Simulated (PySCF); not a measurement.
[Cr(NCO)4]2-: what the settings change

[Cr(NCO)4]2-: Cr(II) (d4), charge -2. The structure is a PBE0-D3(BJ)/def2-SVP, IEF-PCM water geometry optimised for multiplicity 5; coordination nearly square planar, point group D2d, metal–donor distances 2.02 Å.

```
13

Cr    0.000    0.000    0.000
N     2.018    0.000    0.072
C     3.205    0.000    0.069
O     4.405    0.000    0.072
N    -2.018    0.000    0.072
C    -3.205    0.000    0.069
O    -4.405    0.000    0.072
N     0.000    2.018   -0.072
C     0.000    3.205   -0.069
O     0.000    4.405   -0.072
N     0.000   -2.018   -0.072
C     0.000   -3.205   -0.069
O     0.000   -4.405   -0.072
```

Method (PySCF 2.14, density fitting): CASSCF(4,5) with orbitals averaged over all microstates of the shell, strongly contracted NEVPT2 on the averaged canonical orbitals; basis x2c-TZVPall on the metal, x2c-SVPall elsewhere; spin-free X2C; IEF-PCM water; spin-orbit coupling by state interaction with the mean-field operator over all roots.

Base run: NEVPT2 ground state 5B2, next 3B2 at 17955, then 3E at 18120 cm⁻¹, B(CASSCF) 938, ζ 226 cm⁻¹, D -1.47 cm⁻¹, g 1.980 1.998 1.998, μeff(300 K) 4.89 μB.

(1) What happens with orbitals averaged over the highest spin alone?

NEVPT2 lifts 5B1 from 15278 to 18351 cm⁻¹; on the d shell alone such lifts tend to overshoot.

## Answers

(1) NEVPT2 ground state 5B2, next 5B1 at 17759, then 3B2 at 18188 cm⁻¹, B(CASSCF) 974, ζ 233 cm⁻¹, D -1.58 cm⁻¹, g 1.978 1.997 1.997, μeff(300 K) 4.89 μB.

Cost: of two timed runs behind this (inputs of 13 atoms), the shorter took 44 s of wall time and the longer 51 s, on one thread of Intel Xeon Platinum 8488C. The hosts were shared with other jobs, which can slow a run.
